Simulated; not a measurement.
The same hydrogenolysis along the group F, Cl, Br.

Computed with an electronic-structure code on PBE0-D4/def2-TZVP structures; ΔE is electronic, products minus reactants. CCSD(T)/CBS adds triple-zeta CCSD(T) − MP2 to the extrapolated MP2 energy (def2 sets, frozen cores). This one scheme is used for every species. Functionals use def2-TZVPP. For Br outer-core shells are correlated without core-valence functions, which leaves a few kJ/mol of doubt a bond. Scalar relativity is left out up to krypton. Each species was taken in one conformer, which may not be the lowest.

| reaction | CCSD(T)/CBS(def2) (kJ/mol) |
| --- | --- |
| `CB(N)F` + H₂ → `NBF` + CH₄ | -20 |
| `CB(N)Cl` + H₂ → `NBCl` + CH₄ | ? |
| `CB(N)Br` + H₂ → `NBBr` + CH₄ | -19 |

Problem. Fill in the missing values. (Estimate.)

Solution. The program gave: `CB(N)Cl` + H₂ → `NBCl` + CH₄: -20.2 kJ/mol.

Largest T1 diagnostic: 0.012, for `NBF`.

Wall times of runs on species here: PBE0-D4/def2-TZVP vibrational analysis (8 runs), 0.15 to 92 s each. They ran on 2 to 4 threads of AMD EPYC 7B13 or AMD EPYC 7R13 (where recorded). Some shared hosts; development build.
